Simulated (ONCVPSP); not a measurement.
## Pseudopotential generation for francium: ONCV, PW91, scalar-relativistic.

ONCVPSP 4.0.1 input, shortened (lines: element, Z, core and valence counts, functional; n l f; lmax; l rc ep ncon nbas qcut; lloc lpopt rc5 dvloc0; l nproj debl; icmod fcfact rcfact), PW91, scalar-relativistic:

```
  Fr 87.00   13    4  -109134      upf
    1    0    2.00
    2    0    2.00
    2    1    6.00
    3    0    2.00
    3    1    6.00
    3    2   10.00
    4    0    2.00
    4    1    6.00
    4    2   10.00
    4    3   14.00
    5    0    2.00
    5    1    6.00
    5    2   10.00
    6    0    2.00
    6    1    6.00
    7    0    0.75
    7    1    0.25
    2
    0    2.75    0.00    4    9    5.20
    1    3.95    0.00    4    8    2.90
    2    3.60    0.15    4    8    3.10
    4    2    2.15    0.00
    0    3    2.80
    1    2    0.60
    2    2    0.90
    0    0.00    0.00
```

In the d channel the program set the typed energies aside and used 0.050, 0.950 Ha.

Poles of the logarithmic derivatives, all-electron (AE) and pseudo (PS). Narrow ghost or core levels that the grid stepped over were put in at their known energies. s: poles at -0.9, 2.6 (AE) and -0.9, 2.6 (PS) Ha. p: poles at -0.4, 1.1, 3.4 (AE) and -0.4, 1.1, 2.8, 4.9 (PS) Ha. d: poles at -2.1, 0.4, 2.5 (AE) and 0.4, 2.4, 4.4 (PS) Ha. Test radii: s 2.80, p 4.00, d 3.66 bohr.

- Cutoffs needed: 8.0 Ha and 9.7 Ha (the cutoffs (Ha) at which the residual kinetic energy of the hardest occupied pseudo-wave falls to 1 and 0.1 mHa per electron)
- Ghost test: no bound ghost flagged; GHOST(+) flagged for s at 184.6 eV
- Largest excitation error: -29 meV (all-electron minus pseudo) for 6s2 6p5 7s1 7p0, out of 4 test configurations

Cost: the ONCVPSP run behind this took 9.7 s (wall time) on one thread (processor not recorded).
